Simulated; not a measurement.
Reaction (ligand exchange at the Si–C bond): `C[SiH2]C(C)O` + `OB(O)O` → `C[SiH2]OB(O)O` + ethanol

Isolated molecules relaxed with PBE0-D4/def2-TZVP; ΔE leaves out vibrations. CCSD(T)/CBS adds triple-zeta CCSD(T) − MP2 to the extrapolated MP2 energy (def2 sets, frozen cores). This one scheme is used for every species. DFT in def2-TZVPP. B3LYP here is the variant with VWN-RPA as its local correlation; programs differ in this. One conformer a species, not always the lowest.

CCSD(T)/CBS gives -118.5 kJ/mol.

Q: Another level gave -123.2 kJ/mol. Which?
A. PBE-D4/def2-TZVPP
B. B3LYP/def2-TZVPP
C. r2SCAN/def2-TZVPP
D. PBE0/def2-TZVPP

A: B. B3LYP -123.2, r2SCAN -117.3, PBE0 -111.8, PBE-D4 -103.1 kJ/mol.

Largest T1 diagnostic among the species: 0.012.

In def2-TZVPP, CCSD(T) changes the Hartree–Fock value by +25.8 kJ/mol (the triples alone add +3.7 kJ/mol) and MP2 changes it by +25.0 kJ/mol. From PBE to PBE0 (25 % exact exchange), in def2-TZVPP and without D4, ΔE moves by −6.8 kJ/mol.

CCSD(T)/CBS has its own doubt, a few kJ/mol and more with outer-core shells, so smaller differences from it don't rank the levels.

Wall-clock times of runs on species here: PBE0-D4/def2-TZVP vibrational analysis (2 runs), 63 s to 4.8 min each. They ran on 2 to 4 threads of Arm Neoverse V1 (where recorded). Some shared hosts; development build.
